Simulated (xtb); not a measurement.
Here is a job for xtb.
```
$ xtb mol.xyz --gfn 2 --chrg 0 --uhf 2 --json

# file mol.xyz
2

Br    -0.00000000    -0.00000000    -1.14062493
Br     0.00000000     0.00000000     1.14062493
```

The two unpaired electrons make this the triplet, an excited state of Br2, at a fixed geometry. What total energy does GFN2-xTB give?

-8.076737 Ha
